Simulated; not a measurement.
Results of a calculation; reference values are marked as such.
All-electron atom: Mt in [Rn] 5f14 6d7 7s2 (a chosen configuration; the ground configuration is not known). Level of theory: Dirac Kohn-Sham, exchange-only PBE, spin-unpolarised, spherical densities, finite nucleus; open shells are shared between the two j in proportion to 2j + 1; Fermi nuclear charge, rms radius 6.02 fm (estimated from 0.836 A^(1/3) + 0.57 fm) (a radial shooting solver on a logarithmic mesh with Libxc functionals).

Normalised radial functions P(r) = r R(r) (large component), r in bohr:

```
   r/bohr * 6d3/2, o 7p1/2 (the largest magnitude, 0.801, reaches the edge; | marks zero, & curves that meet)
 0.002362                             *o
 0.003279                             *o
 0.004552                             *o
 0.006319                             *o
 0.008702                             * o
  0.01208                             |*o
  0.01677                             |*o
  0.02328                             | &
  0.03232                             |o *
  0.04486                            o|    *
  0.06178                           o |      *
  0.08576                           o |    *
    0.119                             &
   0.1653                      *      |  o
   0.2294                     *       | o
   0.3185                          o  |*
   0.4386                        o    |           *
   0.6088                             | o      *
   0.8452                     *       |       o
    1.173     *                       |  o
    1.629  *                  o       |
    2.243         *   o               |
    3.114           o      *          |
    4.322              o         *    |
        6                    o       *|
    8.329                         o   *
    11.56                            o*
```

6d3/2: eigenvalue -6.405 eV, 3 radial nodes at r = 0.120, 0.308, 0.735 bohr, <r> = 1.90 bohr, 90 % of the charge inside 2.94 bohr. 7p1/2 (empty): eigenvalue -1.953 eV, 5 radial nodes at r = 0.0378, 0.115, 0.263, 0.558, 1.30 bohr, <r> = 3.91 bohr, 90 % of the charge inside 6.17 bohr.

Run time: the calculation behind this took 0.18 s of wall time on one thread (processor not recorded).
